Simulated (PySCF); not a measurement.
Ga(Cl)(OH)2(SH2) (ClGaH4O2S), SMILES S.[Cl][Ga]([OH])[OH] (of its parts, which are bonded in the computed structure), neutral, multiplicity 1. Atoms are numbered in the order given.

```xyz
9

Ga     0.3890    -0.2308     0.0000
Cl    -1.0133    -1.8950     0.0000
O      1.2164     0.2126     1.5352
H      1.0785    -0.4337     2.2392
O      1.2164     0.2126    -1.5352
H      1.0785    -0.4337    -2.2392
S     -1.0066     2.0006     0.0000
H     -0.1738     2.4133    -0.9860
H     -0.1738     2.4133     0.9860
```
Charge 0, spin multiplicity 1.

The structure is a stationary point at B3LYP-D3(BJ)/def2-SVP. The structure was generated by enumeration; whether it is a known compound was not checked. The values are those of a single conformer.

All values below come from TDA-M06-2X/def2-SVPD (PySCF 2.14.0).

Vertical excitations. The molecule is in vacuum. State labels are in the subgroup Cs.

| state | symmetry | energy (eV) | λ (nm) | f | main pairs |
|---|---|---|---|---|---|
| S1 | A" | 6.71 | 185 | 0.000 | HOMO→LUMO+1 77 % |
| S2 | A' | 7.07 | 175 | 0.174 | HOMO→LUMO 74 % |
| S3 | A" | 7.09 | 175 | 0.001 | HOMO−3→LUMO 53 %, HOMO−1→LUMO 15 %, HOMO−3→LUMO+2 8 % |
| S4 | A' | 7.26 | 171 | 0.040 | HOMO−2→LUMO 57 %, HOMO→LUMO 13 %, HOMO−2→LUMO+2 11 % |
| S5 | A" | 7.26 | 171 | 0.079 | HOMO−1→LUMO 58 %, HOMO−3→LUMO 16 %, HOMO−1→LUMO+2 9 % |
| S6 | A' | 7.70 | 161 | 0.065 | HOMO→LUMO+2 49 %, HOMO−4→LUMO 14 %, HOMO→LUMO+3 13 %, HOMO−6→LUMO 7 % |
| S7 | A' | 8.03 | 154 | 0.271 | HOMO−4→LUMO 55 % |
| S8 | A" | 8.29 | 150 | 0.002 | HOMO−5→LUMO 31 %, HOMO−1→LUMO+3 18 %, HOMO→LUMO+4 8 %, HOMO−3→LUMO+3 7 % |
| S9 | A' | 8.30 | 149 | 0.088 | HOMO→LUMO+3 40 %, HOMO−3→LUMO+4 16 %, HOMO−6→LUMO 11 % |
| S10 | A" | 8.37 | 148 | 0.004 | HOMO−3→LUMO+3 36 %, HOMO−3→LUMO+2 18 %, HOMO−3→LUMO 9 %, HOMO−2→LUMO+1 5 % |
| T1 | A" | 6.39 | 194 | 0 | HOMO→LUMO+1 73 % |
| T2 | A' | 6.67 | 186 | 0 | HOMO→LUMO 65 % |
| T3 | A" | 6.73 | 184 | 0 | HOMO−3→LUMO 56 %, HOMO−3→LUMO+2 12 % |
| T4 | A" | 6.85 | 181 | 0 | HOMO−1→LUMO 58 %, HOMO−1→LUMO+2 13 % |
Triplets are in the Tamm–Dancoff approximation.
